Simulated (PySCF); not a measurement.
Species: BMe2(NMe2), C4H12BN.
InChI=1S/C4H12BN/c1-5(2)6(3)4/h1-4H3

The closed-shell ground state was solved at several levels (PySCF, density fitting, gas phase, non-relativistic). Isolated species at its PBE0-D3(BJ)/def2-SVP geometry, gas phase.

| level | basis functions | total energy (Eh) | HOMO (eV) | LUMO (eV) | gap (eV) | dipole (D) |
| --- | --- | --- | --- | --- | --- | --- |
| B3LYP/pcJ-1 | 282 | -239.3310 | -6.69 | 0.69 | 7.38 | 1.40 |
| B3LYP/pcSseg-1 | 162 | -239.2870 | -6.68 | 0.70 | 7.38 | 1.41 |
| B3LYP/def2-SVPD | 216 | -239.1526 | -6.72 | 0.15 | 6.87 | 1.25 |

Problem. What might PBE0/pcSseg-1 (162 basis functions) give for the same quantities?

Solution. Total energy -238.9710 Eh, HOMO -6.90 eV, LUMO 0.92 eV, gap 7.82 eV, dipole 1.42 D.

Problem. Over all these levels, which gives the widest orbital gap and which the narrowest?

Solution. PBE0/pcSseg-1 (global hybrid, 25 % exact exchange) has the widest, 7.82 eV, and B3LYP/def2-SVPD (global hybrid, 20 % exact exchange) the narrowest, 6.87 eV. Functional and basis both differ between the two, so the spread mixes both effects.

Problem. How much does the basis alone move the frontier levels among the 3 B3LYP rows?

Solution. The HOMO by 0.04 eV and the LUMO by 0.55 eV. By rising basis size (HOMO, LUMO in eV): pcSseg-1 -6.68, 0.70; def2-SVPD -6.72, 0.15; pcJ-1 -6.69, 0.69.

Problem. How far do the dipole and the HOMO energy spread over the levels?

Solution. The dipole runs from 1.25 to 1.42 D (mean 1.37 D) and the HOMO from -6.90 to -6.68 eV.

Wall time of the runs with 18 atoms in the input: B3LYP/pcSseg-1 NMR shielding, 16 s; PBE0/pcSseg-1 NMR shielding, 24 s; TDDFT B3LYP/def2-SVPD, 67 s; B3LYP/pcJ-1 indirect spin-spin coupling, 69 s. They ran on one thread of Arm Neoverse V1. Each time covers all that its run computed. The hosts were shared with other jobs, which can slow a run.
